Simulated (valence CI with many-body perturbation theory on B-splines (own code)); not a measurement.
## Bk63+: key properties

Computed by relativistic CI+MBPT: six valence electrons over a frozen Dirac-Fock core [Ar] 3d10, radial functions for each j: 9 s, 9 p, 8 d, 6 f, 3 g, 1 h, with the one-electron correlation potential Σ1 (screened to all orders), the two-electron term Σ2, the three-electron term Σ3, Breit, model QED; selected single and double excitations, second order for the rest, scaled by the run's own slope (own B-spline code, finite nucleus).

No measured spectrum was set against this ion. As an estimate, large intervals hold to a few tenths of a per cent, small ones and those within an open d or f shell to about a per cent. Among the levels kept, up to 690 cm⁻¹ of a level comes from second order outside the variational space, and about a tenth of that is noise between levels of different J, which matters for small intervals.

Levels are named by their leading jj configuration (3d3/2^4 stands for four electrons in 3d with j = 3/2), which in mixed levels can hold well under half, so a name can repeat and another be missing.

Rates and lifetimes use the calculated energies. Strong lines usually hold to 10 to 20 %, long lifetimes can be off by a factor of two.

(1) What is the ground level?

(2) What is the ionisation energy?

(3) Among levels below 700.12 eV, which E1 lines absorb most strongly from the ground level?

(4) How well does LS coupling describe the low levels?

(5) What are the static dipole polarisabilities of the lowest levels?

(6) Name the longest-lived excited levels whose lifetime is computed, and their main decay.

(7) Where does the other parity begin?

## Answers

(1) (4s^2 4p1/2^2 4p3/2^2) J=2, composition 67 % 4s²4p⁴ ³P + 32 % 4s²4p⁴ ¹D, g = 1.329.

(2) 4368.1 eV; NIST lists 4365 ± 19 eV (theoretical).

(3) to (4s^2 4p1/2 4p3/2^2 4d3/2) J=3 at 1.847 nm, f = 0.740; to (4s^2 4p1/2 4p3/2^2 4d3/2) J=2 at 1.840 nm, f = 0.629; to (4s^2 4p1/2^2 4p3/2 4d5/2) J=3 at 3.600 nm, f = 0.474.

(4) Among the lowest 20 levels the leading LS term, summed over configurations, holds 50 % on average. For single configurations the figures are 49 % in LS and 97 % in jj coupling. Terms mix most in the J = 2 level at 577.31 eV, where the leading one holds 22 %.

(5) (4s^2 4p1/2^2 4p3/2^2) J=2 0.00912; (4s^2 4p1/2^2 4p3/2^2) J=0 0.00911 bohr³, of which the core gives 0.000539.

(6) (4s^2 4p1/2^2 4p3/2 4d3/2) J=0 at 243.29 eV lives 1.19 s, mostly by M2 to (4s^2 4p1/2^2 4p3/2^2) J=2; (4s^2 4p1/2^2 4p3/2^2) J=0 at 13.14 eV lives 101 ms, mostly by E2 to (4s^2 4p1/2^2 4p3/2^2) J=2; (4s^2 4p1/2^2 4p3/2 4d5/2) J=4 at 323.14 eV lives 343 ns, mostly by M1 to (4s^2 4p1/2^2 4p3/2 4d3/2) J=3.

(7) At (4s^2 4p1/2^2 4p3/2 4d3/2) J=2, 238.81 eV.

The run behind this took 12 min of wall time on one thread of Intel Xeon at 2.3 GHz. The host was shared, so the time is rough.
